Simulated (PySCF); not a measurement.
# How methods differ on the ionisation energy of Rn

Rn [Rn] → Rn⁺ [Xe] 4f14 5d10 6s2 6p5 [6p1/2^2 6p3/2^3, M_J = 3/2], as a difference of total energies. Calculation: PySCF 2.14, in x2c-QZVPPall-2c; the two-component X2C-1e Hamiltonian. Correlated levels: [Kr] 4d10 4f14 frozen; the 56 highest virtual spinors dropped. "Screened" scales the spin-orbit matrix elements by Boettger's factors to mimic the two-electron term; Breit and QED terms are absent.

| method | ionisation energy (eV) |
| --- | --- |
| GHF (spin-free) | 10.843 |
| GMP2 (spin-free) | 11.763 |
| GHF (screened spin-orbit) | 9.756 |
| GMP2 (screened spin-orbit) | 10.711 |

Task: How much does correlation contribute at GMP2 (screened spin-orbit)?

Result: 10.711 − (9.756) = 0.955 eV, measured against GHF (screened spin-orbit).

The spin-free rows lack the spin-orbit shift.

For comparison: 10.748 eV (measured; NIST Atomic Spectra Database, ionization energies).
